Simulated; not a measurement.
Reactions of FH7Si3, SMILES `F[SiH]([SiH3])[SiH3]`.

Isolated molecules relaxed with PBE0-D4/def2-TZVP; ΔE leaves out vibrations. CCSD(T)/CBS adds triple-zeta CCSD(T) − MP2 to the extrapolated MP2 energy (def2 sets, frozen cores). This one scheme is used for every species. DFT in def2-TZVPP. One conformer a species, not always the lowest.

```
                                                                  reaction  CCSD(T)/CBS(def2) (kJ/mol)
      `F[SiH]([SiH3])[SiH3]` + `CC(O)O` → `CC(O)O[SiH3]` + `F[SiH2][SiH3]`                         -78
                       `F[SiH]([SiH3])[SiH3]` → `F[SiH2][SiH3]` + `[SiH2]`                         235
           `F[SiH]([SiH3])[SiH3]` + `C=O` → `O=C[SiH]([SiH3])[SiH3]` + H–F                         122
      `F[SiH]([SiH3])[SiH3]` + `N=CCl` → `[SiH3]/N=C/Cl` + `F[SiH2][SiH3]`                         -46
      `F[SiH]([SiH3])[SiH3]` + `CB(C)O` → `CB(C)O[SiH3]` + `F[SiH2][SiH3]`                         -83
`F[SiH]([SiH3])[SiH3]` + `CC[SiH2]O` → `CC[SiH2]O[SiH3]` + `F[SiH2][SiH3]`                        -107
                   `F[SiH]([SiH3])[SiH3]` + H₂S → `F[SiH]([SiH3])S` + SiH₄                         -73
                   `F[SiH]([SiH3])[SiH3]` + PH₃ → `F[SiH]([SiH3])P` + SiH₄                           ?
        `F[SiH]([SiH3])[SiH3]` + ethylene → `C=C[SiH]([SiH3])[SiH3]` + H–F                           ?
             `F[SiH]([SiH3])[SiH3]` + `OC=S` → `F[SiH]([SiH3])OC=S` + SiH₄                           ?
```

Question: Fill in the missing values. (Best estimate.)

Answer: Computed: `F[SiH]([SiH3])[SiH3]` + PH₃ → `F[SiH]([SiH3])P` + SiH₄: -27.2 kJ/mol; `F[SiH]([SiH3])[SiH3]` + ethylene → `C=C[SiH]([SiH3])[SiH3]` + H–F: +108.4 kJ/mol; `F[SiH]([SiH3])[SiH3]` + `OC=S` → `F[SiH]([SiH3])OC=S` + SiH₄: -98.3 kJ/mol.

Largest T1 diagnostic: 0.018, for `OC=S`.

Wall-clock times of runs on species here (2 to 15 atoms): PBE0-D4/def2-TZVPP single point (23 runs), 0.15 to 6 s each on 2 to 4 threads, plus one NVIDIA H100 GPU for 2 of the runs; PBE0-D4/def2-TZVP vibrational analysis (19 runs), 0.9 s to 5.7 min each on 2 to 4 threads. They ran on various AMD EPYC, Arm Neoverse and Intel Xeon processors (where recorded). Some hosts and some GPUs were shared, so the times are rough. The program was a development build.
